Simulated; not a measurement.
Input (PBE/def2-TZVP):

Input:
```yaml
crystal:
  periodic: [false, false, false]
  atoms:
    - {symbol: Ta, position_ang: [0.08181399, -0.11521912, 0.10963422]}
    - {symbol: O, position_ang: [1.06644190, 0.21311962, -1.26050969]}
    - {symbol: F, position_ang: [-1.61155074, 0.74511541, 0.23119774]}
basis:
  gaussian:
    orbitals: def2-TZVP
hamiltonian:
  xc: {name: PBE}
magnetization: {spin_polarized: true, initial_magnetization: 2}
relax: {f_tol: 0.003, max_steps: 100}
```

Output:

```
Functional definition: PBE
integrals: 0.03 GiB planned
644 factors; their error is unknown
mean field: 0.29 GiB planned
mean field evaluation 1: about -6302.6184 eV, gradient 6.1e1 eV
mean field evaluation 2: about -6051.5723 eV, gradient 2.0e2 eV
mean field evaluation 4: about -6313.4332 eV, gradient 2.1e1 eV
mean field evaluation 8: about -6315.2558 eV, gradient 4.5e-1 eV
mean field evaluation 16: about -6315.2482 eV, gradient 8.9e-4 eV
mean field evaluation 32: about -6314.9868 eV, gradient 7.3e-2 eV
mean field -6315.24815174 eV, -232.0810889474 hartree, gradient 3.2e-6 eV, S^2 2.008655; 4 other end points of the search recorded, 0 dependent functions left out
the calculation of the forces begins
reference -6315.24820284 eV, -232.0810908254 hartree; 16, 14 occupied and 86, 88 virtual orbitals, 644 factors
relax step   1: F+E_penalty+E_count = -6315.24815174 eV  Δ(F+E_penalty+E_count) = +0.000e0 eV  max|allowed force component| = 3.739e-1 eV/Å  Δτ_max = 0.0000 Å  (107 SCF iters, accepted)
these checks for a lower state are left out or cut short: starts, cluster_reference, orbital_swaps, neighbouring_geometries, increment
integrals: 0.03 GiB planned
644 factors; their error is unknown
mean field: 0.29 GiB planned
mean field -6315.25259965 eV, -232.0812524051 hartree, gradient 7.8e-6 eV, S^2 2.008890; 0 other end points of the search recorded, 0 dependent functions left out
the calculation of the forces begins
reference -6315.25265059 eV, -232.0812542773 hartree; 16, 14 occupied and 86, 88 virtual orbitals, 644 factors
relax step   2: F+E_penalty+E_count = -6315.25259965 eV  Δ(F+E_penalty+E_count) = -4.448e-3 eV  max|allowed force component| = 6.553e-2 eV/Å  Δτ_max = 0.0201 Å  (40 SCF iters, accepted)
these checks for a lower state are left out or cut short: starts, cluster_reference, orbital_swaps, neighbouring_geometries, increment
integrals: 0.03 GiB planned
644 factors; their error is unknown
mean field: 0.29 GiB planned
mean field evaluation 64: about -6315.2528 eV, gradient 7.0e-2 eV
mean field -6315.25285163 eV, -232.0812616653 hartree, gradient 2.8e-6 eV, S^2 2.008874; 0 other end points of the search recorded, 0 dependent functions left out
the calculation of the forces begins
reference -6315.25290258 eV, -232.0812635376 hartree; 16, 14 occupied and 86, 88 virtual orbitals, 644 factors
relax step   3: F+E_penalty+E_count = -6315.25285163 eV  Δ(F+E_penalty+E_count) = -2.520e-4 eV  max|allowed force component| = 2.117e-2 eV/Å  Δτ_max = 0.0057 Å  (39 SCF iters, accepted)
these checks for a lower state are left out or cut short: starts, cluster_reference, orbital_swaps, neighbouring_geometries, increment
integrals: 0.03 GiB planned
644 factors; their error is unknown
mean field: 0.29 GiB planned
mean field -6315.25286949 eV, -232.0812623216 hartree, gradient 3.8e-6 eV, S^2 2.008855; 0 other end points of the search recorded, 0 dependent functions left out
the calculation of the forces begins
reference -6315.25292045 eV, -232.0812641944 hartree; 16, 14 occupied and 86, 88 virtual orbitals, 644 factors
relax step   4: F+E_penalty+E_count = -6315.25286949 eV  Δ(F+E_penalty+E_count) = -1.786e-5 eV  max|allowed force component| = 2.055e-3 eV/Å  Δτ_max = 0.0012 Å  (41 SCF iters, accepted)
integrals: 0.03 GiB planned
644 factors; their error is unknown
mean field: 0.29 GiB planned
mean field evaluation 96: about -6315.2464 eV, gradient 1.9e0 eV
mean field evaluation 128: about -6315.0930 eV, gradient 2.0e0 eV
mean field -6315.25286949 eV, -232.0812623216 hartree, gradient 1.2e-5 eV, S^2 2.008855; 5 other end points of the search recorded, 0 dependent functions left out
the calculation of the forces begins
reference -6315.25292045 eV, -232.0812641944 hartree; 16, 14 occupied and 86, 88 virtual orbitals, 644 factors
Total energy: -6315.25292045 eV, -232.0812641944 hartree
Atom 0 at     0.087484    -0.130061     0.127986 Å, force     0.002055    -0.000214    -0.001450 eV/Å
Atom 1 at     1.045232     0.225089    -1.260859 Å, force    -0.001109    -0.000327     0.001477 eV/Å
Atom 2 at    -1.596010     0.747988     0.213195 Å, force    -0.000946     0.000541    -0.000027 eV/Å
Dipole moment:     0.007867    -0.365968     0.567106 e Å
```
